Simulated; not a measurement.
The numbers below are computed, except where a source is named.
Mean orbital radii <r> (bohr) of the mendelevium ion Md2+, [Rn] 5f13, at several levels of relativity; Dirac values are averaged over j with weights 2j + 1. Spin-unpolarised spherical Kohn-Sham, PBE, point nucleus unless stated (finite: rms radius 5.8921 fm), a radial shooting solver on a logarithmic mesh with Libxc functionals. A level marked "c x" has the speed of light scaled by that factor and shares open shells by 2j + 1; other Dirac levels either fill j = l - 1/2 first or share by 2j + 1.

shell,non-rel.,scalar-rel.,"scalar-rel., finite nucleus","Dirac, low j first","change of magnitude, last against first (%)"
4s,0.3236,0.2743,0.2748,0.2741,-15.31
4p,0.3215,0.3003,0.3003,0.2973,-7.54
4d,0.3145,0.3102,0.3102,0.3104,-1.30
4f,0.2953,0.2995,0.2995,0.3001,+1.61
5s,0.6522,0.5552,0.5561,0.5560,-14.76
5p,0.6745,0.6321,0.6321,0.6274,-6.99
5d,0.7340,0.7295,0.7294,0.7312,-0.39
6s,1.500,1.226,1.229,1.230,-18.00
6p,1.695,1.573,1.573,1.561,-7.95
5f,0.9942,1.077,1.077,1.085,+9.09
6d (empty),2.541,2.642,2.642,2.652,+4.38
7s (empty),3.730,3.172,3.178,3.180,-14.73

Time and hardware: 4 timed runs behind this took 0.23 to 0.34 s of wall time each, on one thread (processor not recorded).
